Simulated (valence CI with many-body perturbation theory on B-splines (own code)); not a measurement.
# Forbidden lines of Lv76+

Calculated by valence CI with perturbative core correlation (CI+MBPT): four valence electrons over a frozen Dirac-Fock core [Kr], radial functions for each j: 9 s, 9 p, 10 d, 8 f, 5 g, 3 h, 1 i, with the one-electron correlation potential Σ1, the two-electron term Σ2, the three-electron term Σ3, Breit, model QED; selected CI, second order for the rest (own B-spline code, finite nucleus).

No measured spectrum was set against this ion. As an estimate, large intervals hold to a few tenths of a per cent, small ones and those within an open d or f shell to about a per cent. The list stops below the first excitations out of the core. Only levels of the ground parity were solved; by the run's estimate the other parity begins above the list, which can be wrong where configurations are misplaced. The start configuration was taken from a lighter ion of the sequence.

Lines 1 to 5 of 5 in falling wavelength, among levels below 267.51 eV, chosen from the decays that carry over 1 % of a level's rate. Wavelengths and rates use the calculated energies. Electric multipoles are in the length gauge, E1 and E2 with the static RPA response of the core. Weak lines are less certain than strong ones. Lines between different terms over intervals too small for the method are left out, as are lines whose strength nearly cancels. Branching is blank where the lifetime is uncertain.

Levels are named by their leading jj configuration (3d3/2^4 stands for four electrons in 3d with j = 3/2), which in mixed levels can hold well under half, so a name can repeat and another be missing.

```json
{"λ vac (nm)": "629.9", "Upper": "(4d3/2^3 4d5/2) J=3", "Lower": "(4d3/2^3 4d5/2) J=2", "Type": "M1", "A (s⁻¹)": "3.10e+01", "Branch %": ""}
{"λ vac (nm)": "238.7", "Upper": "(4d3/2^3 4d5/2) J=3", "Lower": "(4d3/2^3 4d5/2) J=4", "Type": "M1", "A (s⁻¹)": "4.41e+02", "Branch %": ""}
{"λ vac (nm)": "101.2", "Upper": "(4d3/2^3 4d5/2) J=2", "Lower": "(4d3/2^3 4d5/2) J=1", "Type": "M1", "A (s⁻¹)": "8.17e+03", "Branch %": "3.8"}
{"λ vac (nm)": "6.810", "Upper": "(4d3/2^3 4d5/2) J=1", "Lower": "(4d3/2^4) J=0", "Type": "M1", "A (s⁻¹)": "6.98e+07", "Branch %": "100.0"}
{"λ vac (nm)": "6.381", "Upper": "(4d3/2^3 4d5/2) J=2", "Lower": "(4d3/2^4) J=0", "Type": "E2", "A (s⁻¹)": "2.09e+05", "Branch %": "96.2"}
```

Timing: the run behind this took 75 s (wall time) on one thread of Arm Neoverse V1. The host was shared, so the time is rough.
